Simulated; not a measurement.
Isolated molecules relaxed with PBE0-D4/def2-TZVP; ΔE leaves out vibrations. CBS: MP2 limit from def2 TZ/QZ plus the TZ coupled-cluster correction, frozen cores. This one scheme is used for every species. DFT in def2-TZVPP. B3LYP here is the variant with VWN-RPA as its local correlation; programs differ in this. def2 core potentials past Kr. For Sn outer-core shells are correlated without core-valence functions, which leaves a few kJ/mol of doubt a bond. One conformer a species, not always the lowest.

Consider the ligand exchange at the Sn–S bond: `[F][Sn]([F])([F])[SH]` + `N=C=O` → `O=C=[N][Sn]([F])([F])[F]` + H₂S.

`[F][Sn]([F])([F])[SH]`:

Cartesian coordinates in Å:
```
F 1.713 -1.056 -0.052
Sn 0.342 0.214 0.240
F 0.627 0.928 1.965
F 0.745 1.596 -0.986
S -1.830 -0.648 0.051
H -1.597 -1.034 -1.218
```

`N=C=O`:

Cartesian coordinates in Å:
```
N -0.594 -0.228 -0.426
C 0.156 0.273 0.378
O 0.763 0.817 1.204
H -0.325 -0.862 -1.156
```

`O=C=[N][Sn]([F])([F])[F]`:

```xyz
7

O    -2.547   -1.567    0.567
C    -1.444   -1.268    0.388
N    -0.266   -1.048    0.213
Sn    0.781    0.562   -0.188
F     0.687    1.830    1.200
F     0.207    1.406   -1.771
F     2.583    0.084   -0.409
```

H₂S:

Cartesian coordinates in Å:
```
S 0.337 -0.447 0.265
H -0.976 -0.276 0.051
H 0.639 0.723 -0.316
```

CCSD(T)/CBS gives +31.2 kJ/mol.

(1) Another level gave +34.1 kJ/mol. Which?
A. B3LYP/def2-TZVPP
B. RPA@PBE/def2-TZVPP
C. PBE/def2-TZVPP
D. CAM-B3LYP/def2-TZVPP

Largest T1 diagnostic among the species: 0.018.

Results:

(1) D. CAM-B3LYP 34.1, B3LYP 40.1, PBE 48.2, RPA@PBE/def2-TZVPP 23.2 kJ/mol.

From BLYP to BHLYP (50 % exact exchange), in def2-TZVPP and without D4, ΔE moves by −12.9 kJ/mol. Leaving LDA and LC-ωPBE aside and taking each functional with its dispersion term where it has one, the values, not all of them listed here, spread over 16.1 kJ/mol, from ωB97X-V to PBE-D4. LDA lies +3.1 kJ/mol from PBE without D4.

CCSD(T)/CBS has its own doubt, a few kJ/mol and more with outer-core shells, so smaller differences from it don't rank the levels.

Wall-clock times of runs on species here (3 to 7 atoms): PBE-D4/def2-TZVPP single point (4 runs), 0.2 to 2.2 s each on 2 to 4 threads; PBE0-D4/def2-TZVPP single point (4 runs), 0.25 to 2.8 s each on 2 to 4 threads; LC-wPBE/def2-TZVPP single point, 2.5 s on 4 threads; PBE0-D4/def2-TZVP relaxation (4 runs), 0.6 to 32 s each on 2 to 4 threads; CCSD(T)/def2-TZVPP single point (4 runs), 0.3 s to 5.9 min each on 2 to 4 threads; PBE0-D4/def2-TZVP vibrational analysis (4 runs), 2.9 s to 2.2 min each on 2 to 4 threads. The processor was Arm Neoverse V2 (where recorded). Some hosts were shared, and the program was a development build.
